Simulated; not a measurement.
One change: `[Cl][Sc]([Cl])[Cl]` becomes `[CH3][Sc]([Cl])[Cl]`.

PBE0-D4/def2-TZVP geometries, multiplicity 1.

Scalar relativity is left out up to krypton.

```tsv
property	`[Cl][Sc]([Cl])[Cl]`
HOMO energy (PBE/def2-TZVPP) / eV	-7.89
HOMO–LUMO gap (B3LYP/def2-TZVPP) / eV	5.37
HOMO energy (PBE0/def2-TZVPP) / eV	-9.26
HOMO–LUMO gap (PBE/def2-TZVPP) / eV	3.72
HOMO energy (B3LYP/def2-TZVPP) / eV	-8.98
HOMO–LUMO gap (ωB97M-V/def2-TZVPP) / eV	10.04
```

Q: Give the same properties after the change, and the shifts. (Best estimate.)

A: The calculation gave: 
```
                               property  `[CH3][Sc]([Cl])[Cl]`  shift
      HOMO energy (PBE/def2-TZVPP) / eV                  -6.45   1.44
  HOMO–LUMO gap (B3LYP/def2-TZVPP) / eV                   4.45  -0.92
     HOMO energy (PBE0/def2-TZVPP) / eV                  -7.81   1.45
    HOMO–LUMO gap (PBE/def2-TZVPP) / eV                   2.76  -0.96
    HOMO energy (B3LYP/def2-TZVPP) / eV                  -7.56   1.42
HOMO–LUMO gap (ωB97M-V/def2-TZVPP) / eV                   9.13  -0.91
```

With PBE0 the HOMO rises by 1.45 eV and the LUMO rises by 0.51 eV, so the gap narrows by about 0.94 eV. PBE moves the HOMO by 1.44 eV and ωB97M-V by 1.34 eV.

B3LYP here is the variant with VWN-RPA as its local correlation; programs differ in this.

Wall-clock times of runs on species here (4 to 7 atoms): PBE0-D4/def2-TZVPP single point (2 runs), 2.3 to 2.8 s each; B97M-V/def2-TZVPP single point (2 runs), 6 to 8.5 s each; PBE0-D4/def2-TZVP relaxation (2 runs), 11 to 19 s each; PBE0-D4/def2-TZVP vibrational analysis (2 runs), 25 to 83 s each. They ran on 4 threads of Arm Neoverse V2. The hosts were shared with other jobs. The program was a development build.
